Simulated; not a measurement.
Sr+, 37 electrons, occupied as [Kr] 5s1 (the NIST ground configuration).

All-electron calculation, scalar-relativistic Kohn-Sham, PBEsol, spin-polarised, spherical densities, finite nucleus; open shells are filled with parallel spins first (spin-orbit coupling, left out, can overturn this in heavy ions); Fermi nuclear charge, rms radius 4.224 fm. Program: a radial shooting solver on a logarithmic mesh with Libxc functionals.

Energy parts (eV):
total: -86459.693
kinetic: 88654.039
electron-nucleus: -208047.140
Hartree: 35731.782
exchange-correlation: -2798.374

Orbitals (lengths in bohr, moments of r in powers of bohr):
orbital,occ.,eigenvalue (eV),<r^2>,<r^4>
1s up,1,-15932.37,0.002069,0.00001105
1s down,1,-15932.35,0.002069,0.00001105
2s up,1,-2162.985,0.03511,0.002126
2s down,1,-2162.975,0.03511,0.002126
2p up,3,-1923.125,0.02768,0.001530
2p down,3,-1923.114,0.02768,0.001530
3s up,1,-339.6653,0.2784,0.1217
3s down,1,-339.6469,0.2784,0.1216
3p up,3,-262.2783,0.2905,0.1404
3p down,3,-262.2586,0.2905,0.1404
3d up,5,-134.3963,0.3030,0.1876
3d down,5,-134.3742,0.3029,0.1875
4s up,1,-47.2157,2.092,6.778
4s down,1,-47.1318,2.084,6.701
4p up,3,-29.1329,2.823,13.12
4p down,3,-28.9968,2.789,12.69
5s up,1,-8.7169,16.70,416.4

The highest occupied level is 5s up at -8.717 eV. The electron density at the nucleus is 6.187e+04 e/bohr^3 (large components only). Summed over all electrons, <r^2> = 43.28 bohr^2, which gives a Langevin (diamagnetic) susceptibility term of -34.3 x 10^-6 cm^3/mol.

Timing: the run behind this needed 0.13 s of wall time on one thread (processor not recorded).
